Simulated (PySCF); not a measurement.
Unknown compound

An unknown has the formula C₆H₁₃BO. Its calculated NMR data are:

¹H NMR (400 MHz, computed): δ 7.60 (br, 1H), 3.29 (s, 3H), 3.01 (m, 1H), 2.80 (m, 1H), 1.96 (m, 1H), 1.86 (m, 1H), 1.78 (m, 1H), 1.42 (m, 1H), 1.24 (m, 1H), 0.77 (m, 1H), 0.54 (m, 1H).

¹³C{¹H} NMR (computed): δ 78.7 (CH), 55.0 (CH3), 36.8 (CH2), 35.4 (CH2), 30.0 (CH2), 24.1 (CH2).

Fast rotation and ring inversion assumed for equivalent nuclei, one computed conformer, no solvent model, no relativistic terms. Coordinates at the PBE0-D3(BJ)/def2-SVP level; shielding tensors at PBE0/pcSseg-1 (GIAO); PySCF 2.14.0 with density-fitted response routines.

Chemical shifts δ = σref − σ; ¹H (σref 31.27) and ¹³C (σref 184.41) against TMS, all at this level.

Task: Deduce the structure.

Result: 
6 carbon signals for 6 carbons: no two carbons are equivalent. Carbon types of the structure: 1 × CH, 4 × CH2, 1 × CH3, leaving 1 H on heteroatoms. δC 78.7: sp3 CH bonded to O; deshielded by the electronegative neighbour. δC 55.0: methyl carbon bonded to O; the inductive effect lowers its shielding. δC 36.8, 24.1: sp3 CH2 in a ring; aliphatic region, no heteroatom directly attached. δC 35.4, 30.0: sp3 CH2 bonded to B. δH 3.29: hydrogen on a methyl carbon bonded to O; its carbon carries O, which withdraws density. δH 3.01: hydrogen on an sp3 CH bonded to O; its carbon carries O, an electronegative neighbour. δH 1.86, 1.78, 1.42, 1.24: hydrogen on an sp3 CH2 in a ring.

The compound is `InChI=1S/C6H13BO/c1-8-6-3-2-4-7-5-6/h6-7H,2-5H2,1H3/t6-/m1/s1`.

The data come from this structure; uniqueness wasn't tested.

Hydrogens on boron are broadened and split by ¹¹B (spin 3/2, 80 %) and 10B (spin 3). A carbon bonded to boron is broadened by the quadrupolar boron nucleus and is often missing from a measured spectrum. Shifts are as computed. Against solution values, carbons near 30 ppm lie about +2 ppm off and those near 130 ppm about +5 ppm. Of 1211 compounds with measured shifts, 218 miss one by over three times the rms of a fit or turn the order of signals round; such compounds aren't used in these exercises. Multiplicities follow the n + 1 count of equivalent neighbours, as no J values were calculated; m marks all less simple cases, F and P coupling included.

The PBE0/pcSseg-1 NMR shielding run behind this (21 atoms in its input) took 30 s of wall time on one thread of Intel Xeon 6975P-C, with a peak memory of 0.93 GiB. The host was shared, so the time is rough.
